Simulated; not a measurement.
One change: `OC1=C[SiH]1Cl` becomes `NC1=C[SiH]1Cl`.

PBE0-D4/def2-TZVP geometries, multiplicity 1. Each molecule was computed in one conformer, which needn't be the lowest.

```csv
property,`OC1=C[SiH]1Cl`
size of the dipole moment (PBE/def2-TZVPP) / D,2.47
HOMO–LUMO gap (PBE0/def2-TZVPP) / eV,7.73
size of the dipole moment (B3LYP/def2-TZVPP) / D,2.40
LUMO energy (ωB97M-V/def2-TZVPP) / eV,1.72
HOMO–LUMO gap (PBE/def2-TZVPP) / eV,5.62
HOMO energy (B3LYP/def2-TZVPP) / eV,-7.48
```

Task: Give the same properties after the change, and the shifts. (Best estimate.)

Result: the program gave:
```json
{"property": "size of the dipole moment (PBE/def2-TZVPP) / D", "`NC1=C[SiH]1Cl`": "3.08", "shift": "0.61"}
{"property": "HOMO–LUMO gap (PBE0/def2-TZVPP) / eV", "`NC1=C[SiH]1Cl`": "7.17", "shift": "-0.56"}
{"property": "size of the dipole moment (B3LYP/def2-TZVPP) / D", "`NC1=C[SiH]1Cl`": "2.92", "shift": "0.52"}
{"property": "LUMO energy (ωB97M-V/def2-TZVPP) / eV", "`NC1=C[SiH]1Cl`": "2.10", "shift": "0.38"}
{"property": "HOMO–LUMO gap (PBE/def2-TZVPP) / eV", "`NC1=C[SiH]1Cl`": "5.16", "shift": "-0.46"}
{"property": "HOMO energy (B3LYP/def2-TZVPP) / eV", "`NC1=C[SiH]1Cl`": "-6.54", "shift": "0.94"}
```

With PBE0 the HOMO rises by 0.95 eV and the LUMO rises by 0.39 eV, so the gap narrows by about 0.56 eV. PBE moves the HOMO by 0.88 eV and ωB97M-V by 0.98 eV. Dipoles are sizes alone; their direction can turn.

B3LYP here is the variant with VWN-RPA as its local correlation; programs differ in this.

Positive LUMOs are unbound, so they and the gaps depend on the basis.

Wall times of runs on species here (8 to 9 atoms): PBE0-D4/def2-TZVPP single point (2 runs), 2.7 to 4.4 s each on 2 to 4 threads; wB97M-V/def2-TZVPP single point (2 runs), 8.5 to 18 s each on 2 to 4 threads; B97M-V/def2-TZVPP single point, 14 s on 2 threads; PBE0-D4/def2-TZVP relaxation (2 runs), 24 to 35 s each on 2 to 4 threads; PBE0-D4/def2-TZVP vibrational analysis, 3.2 min on 2 threads. They ran on Arm Neoverse V1 or Intel Xeon Platinum 8488C. The hosts were shared with other jobs. The program was a development build.
